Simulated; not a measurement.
The lowest singlet and triplet of C5H5 (SMILES C1=C[CH+]C=C1); geometries from B3LYP-D3(BJ)/def2-TZVP, each state relaxed from the structure named, with no frequency check.
Singlet (charge 1, multiplicity 1):
| atom | x (Å) | y (Å) | z (Å) |
|---|---|---|---|
| C | -0.5730 | -1.0565 | 0.1945 |
| C | -1.2402 | 0.0710 | -0.0983 |
| C | -0.2411 | 1.1026 | -0.2589 |
| C | 1.0954 | 0.5913 | -0.0572 |
| C | 0.9603 | -0.7149 | 0.2215 |
| H | -0.9731 | -2.0423 | 0.3850 |
| H | -2.3034 | 0.2123 | -0.2003 |
| H | -0.4671 | 2.1367 | -0.5018 |
| H | 2.0009 | 1.1712 | -0.1246 |
| H | 1.7343 | -1.4392 | 0.4326 |
Triplet (charge 1, multiplicity 3):
```csv
atom,x (Å),y (Å),z (Å)
C,-0.4895,-1.0852,0.2064
C,-1.1992,0.1056,-0.1032
C,-0.2516,1.1505,-0.2702
C,1.0437,0.6054,-0.0638
C,0.8967,-0.7763,0.2308
H,-0.9271,-2.0552,0.3909
H,-2.2711,0.2000,-0.1955
H,-0.4765,2.1788,-0.5117
H,1.9766,1.1466,-0.1208
H,1.6981,-1.4702,0.4370
```

A positive gap puts the triplet lower; no zero-point energy. R- takes a restricted singlet. U- takes an unrestricted singlet (broken symmetry where lower, unprojected). The triplet is unrestricted in single-reference levels. Active spaces average the two states.

Cores are frozen in the correlated methods.

Run with Gaussian orbitals.

Problem. What is the computed gap E(singlet) − E(triplet), adiabatic (U-B3LYP/def2-TZVPP (spin-contaminated))?

Solution. 8.6 kcal/mol

Problem. Estimate the gap E(singlet) − E(triplet), adiabatic that R-PBE/def2-TZVPP returns for this input.

Solution. 10.4 kcal/mol

Problem. What is the computed gap E(singlet) − E(triplet), adiabatic (FIC-MRCISD+Q on SA-CASSCF(4,5)/cc-pVTZ)?

Solution. 6.2 kcal/mol

Doubts at one or more of the structures used: a restricted determinant that unrestricted orbitals would lower (R-PBE/def2-TZVPP).
